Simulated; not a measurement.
Computed with an electronic-structure code on PBE0-D4/def2-TZVP structures; ΔE is electronic, products minus reactants. CCSD(T)/CBS adds triple-zeta CCSD(T) − MP2 to the extrapolated MP2 energy (def2 sets, frozen cores). Functionals use def2-TZVPP. HSE06 is defined as in plane-wave codes. For Ge outer-core shells are correlated without core-valence functions, which leaves a few kJ/mol of doubt a bond. Scalar relativity is left out up to krypton. Each species was taken in one conformer, which may not be the lowest.

`CC[SiH2]CC` + `B[NH][GeH3]` → `B[N]([GeH3])CC` + `CC[SiH3]`  (substitution at a C–Si bond)

```csv
level,ΔE (kJ/mol),difference from CCSD(T)/CBS
revPBE-D4,51.5,-2.3
BLYP-D4,50.8,-3.0
PBE0-D4,56.1,2.3
HSE06-D4,56.2,2.4
B2PLYP,54.6,0.8
PBE-QIDH,55.9,2.1
revPBE,57.7,3.9
BLYP,54.1,0.3
r2SCAN,57.0,3.2
PBE0,56.9,3.1
CAM-B3LYP,54.4,0.6
RPA@PBE/def2-TZVPP,46.1,-7.7
CCSD/def2-SVP,40.6,-13.2
MP2/def2-TZVPP,53.6,-0.2
SCS-MP2/def2-TZVPP,51.3,-2.5
MP2/def2-QZVPP,55.0,1.2
CCSD(T)/CBS,53.8,0
```

Largest T1 diagnostic among the species: 0.013.

Leaving LDA and LC-ωPBE aside and taking each functional with its dispersion term where it has one, the values, not all of them listed here, spread over 7.4 kJ/mol, from BLYP-D4 to r2SCAN0-D4. LDA lies −7.9 kJ/mol from PBE without D4. At CCSD(T), def2-SVP lies −15.4 kJ/mol from the extrapolated value and def2-TZVPP −2.4 kJ/mol.

CCSD(T)/CBS has its own doubt, a few kJ/mol and more with outer-core shells, so smaller differences from it don't rank the levels.

Wall-clock times of runs on species here (9 to 17 atoms): revPBE-D4/def2-TZVPP single point (4 runs), 2.1 to 4.9 s each on 2 to 4 threads, plus one NVIDIA H100 GPU for one of the runs; PBE0-D4/def2-TZVP vibrational analysis (3 runs), 1.7 to 2.6 min each on 2 threads, plus one NVIDIA H100 GPU for one of the runs. They ran on AMD EPYC 7R13 or Arm Neoverse V2 (where recorded). Some hosts and some GPUs were shared with other jobs. The program was a development build.
